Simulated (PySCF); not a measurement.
# Distorted geometries of Ce(NC)3

Ce(NC)3 (singlet in the valence; each metal's 4f electrons, 1 of them, lie in its core potential, out of spins and levels). PySCF 2.14.0, RKS TPSS, Ce lcecp-1-SVP with ECP47, N def2-SVP, C def2-SVP; non-relativistic Hamiltonian with scalar-relativistic core potentials where named; density fitting; no spin-orbit coupling. Relaxed geometry:

```xyz
7

Ce    0.0000    0.0000    0.0000
N     2.3276    0.0000    0.0000
C     3.5250    0.0000    0.0000
N    -1.1638    2.0157    0.0000
C    -1.7625    3.0527    0.0000
N    -1.1638   -2.0157    0.0000
C    -1.7625   -3.0528    0.0000
```

Problem. Order these distorted geometries by energy above the relaxed one, lowest first.
A.
```xyz
7

Ce   -0.0561   -0.0919   -0.0247
N     2.3239   -0.0456    0.0438
C     3.5645    0.0003   -0.0400
N    -1.1602    1.9525    0.0920
C    -1.6895    3.0832   -0.0365
N    -1.1945   -1.8704   -0.0054
C    -1.7880   -3.0282   -0.0292
```
B.
```xyz
7

Ce    0.0259    0.0162   -0.0271
N     2.3197    0.0241    0.0180
C     3.5373   -0.0463    0.0081
N    -1.1858    2.0220   -0.0136
C    -1.7513    3.1116    0.0027
N    -1.1571   -2.0260   -0.0211
C    -1.7887   -3.1017    0.0331
```
C.
```xyz
7

Ce    0.0280    0.0308   -0.0631
N     2.5899   -0.3198   -0.1621
C     3.5896    0.1651   -0.1833
N    -1.3570    2.1625    0.0454
C    -1.8629    2.8919    0.1954
N    -1.3274   -1.9324    0.0558
C    -1.6602   -2.9980    0.1118
```

Solution. B (0.20 eV), A (1.04 eV), C (10.28 eV).

Problem. Which forces (eV/Å) act in the one that lies 0.20 eV up?

Solution. 
```
Ce  -0.79 -0.20 -0.01
N    2.38 -0.12 -0.01
C   -1.98  0.13  0.02
N   -1.10  2.29  0.04
C    1.25 -2.44 -0.04
N   -1.95 -3.38  0.20
C    2.19  3.73 -0.19
```
Forces carry noise of the integration grid, about 0.01 to 0.03 eV/Å.

No frequency check is given that shows the relaxed geometry to be a minimum. An lcecp potential fixes the number of 4f electrons, so in runs with it no electron can move into or out of that shell.

Run times: 4 timed runs behind this (inputs of 7 atoms) took 8 to 34 s of wall time each, on 2 threads of Arm Neoverse V1. The hosts were shared, so the times are rough.
